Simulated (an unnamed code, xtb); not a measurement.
Final energies of disilicic acid (drawn as O[Si](O)(O)O[Si](O)(O)O), multiplicity 1 in kcal/mol relative to the start "every atom displaced at random, sigma 0.10 A", each level at its own relaxed geometry (xtb for GFN2-xTB, else the unnamed code in def2-SVP; the unnamed code runs restricted). A star marks a level that ends at another structure (bonds, symmetry or shape) than PBE0. A few starts can't show that the lowest structure is among them.

PBE started from a stationary point reached with GFN2-xTB; PBE0 started from a stationary point reached with GFN2-xTB, and so inherits that basin.

The structure taken as zero, at PBE0/def2-SVP:

```xyz
15

O     -0.4869     2.4560    -1.5497
Si     0.3853     1.3414    -0.7075
O      1.1002     0.3324    -1.7914
O      1.4089     2.1539     0.2876
O     -0.5692     0.4268     0.2956
Si    -0.5077    -1.1085     0.8604
O     -2.0407    -1.6983     0.9545
O      0.4748    -1.9051    -0.2208
O      0.1909    -1.3201     2.3290
H     -0.7713     2.1613    -2.4198
H      1.1356    -0.5871    -1.4772
H      1.8341     2.9242    -0.0992
H     -2.6749    -1.3108     0.3444
H      0.8841    -2.7157     0.0978
H     -0.3630    -1.1505     3.0963
```
Charge 0, spin multiplicity 1.

| start | ends at PBE0 as | GFN2-xTB | PBE | PBE0 |
|---|---|---|---|---|
| every atom displaced at random, sigma 0.10 A | same bonds (C1) | 0.0 | 0.0 | 0.0 |
| positions of Si6 and O7 exchanged | O[SiH](O)OO[Si](O)(O)O (C1) | 84.0* | 103.5* | 112.5 |

* positions of Si6 and O7 exchanged, GFN2-xTB: O[SiH](O)OO[Si](O)(O)O (C1); against PBE0: O–Si bonds shorter; O–O 1.40 against 1.44 Å; sorted bond angles differing by up to 15°; Si–O–O–Si torsions 38° against 89°.
* positions of Si6 and O7 exchanged, PBE: O[SiH](O)OO[Si](O)(O)O (C1); against PBE0: O–O 1.50 against 1.44 Å; sorted bond angles differing by up to 8°; O–O–Si–O torsions 48/70/78/164/177° against 11/63/109/134/179°.
